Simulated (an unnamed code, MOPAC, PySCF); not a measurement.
Dimer: SiH4 (SMILES [SiH4]) (first 5 atoms) with C2H6 (SMILES CC); geometry from B3LYP-D3(BJ)/def2-TZVP.
(charge 0, multiplicity 1):
```xyz
13

Si    -0.26225    -0.05829     0.21814
H     -0.04980     1.27412     0.82570
H     -1.64617    -0.50910     0.48458
H      0.69437    -1.02383     0.80310
H     -0.04378     0.02656    -1.24400
C      0.88817     0.25644     4.16169
C     -0.55955    -0.18338     3.96615
H      1.38439     0.42601     3.20442
H      1.46259    -0.49923     4.70115
H      0.94652     1.18545     4.73216
H     -1.13515     0.57190     3.42727
H     -1.05636    -0.35273     4.92347
H     -0.61902    -1.11340     3.39726
```

Counterpoise-corrected where a basis set is named; no monomer relaxation.

Frozen-core correlation. CBS(a, b) extrapolates the correlation energy as X⁻³ and adds the Hartree–Fock energy of set b. Rows in 6-31G* carry no dispersion term and start afresh at each structure (6-31G* with six Cartesian d functions). The state reached by AM1, PM7 isn't checked; PM7 holds dispersion and hydrogen-bond terms.

Run with the unnamed code; MOPAC for AM1, PM7 (differences of heats of formation); PySCF for 6-31G* rows, the dispersion terms.

```csv
level,interaction energy (meV)
AM1,40.4
PM7,60.0
HF/aug-cc-pV(T+d)Z,40.9
PBE/def2-TZVPPD,-5.7
PBE-D3(BJ)/def2-TZVPPD,-61.9
r2SCAN/def2-TZVPPD,-24.4
r2SCAN-D4/def2-TZVPPD,-44.9
B3LYP/6-31G*,37.3
"MP2/CBS(aug-cc-pV(D+d)Z, aug-cc-pV(T+d)Z) + ΔCCSD(T)/aug-cc-pV(D+d)Z",…
```

Q: Complete the blanks.

A: 
- MP2/CBS(aug-cc-pV(D+d)Z, aug-cc-pV(T+d)Z) + ΔCCSD(T)/aug-cc-pV(D+d)Z, interaction energy (meV): -51.3
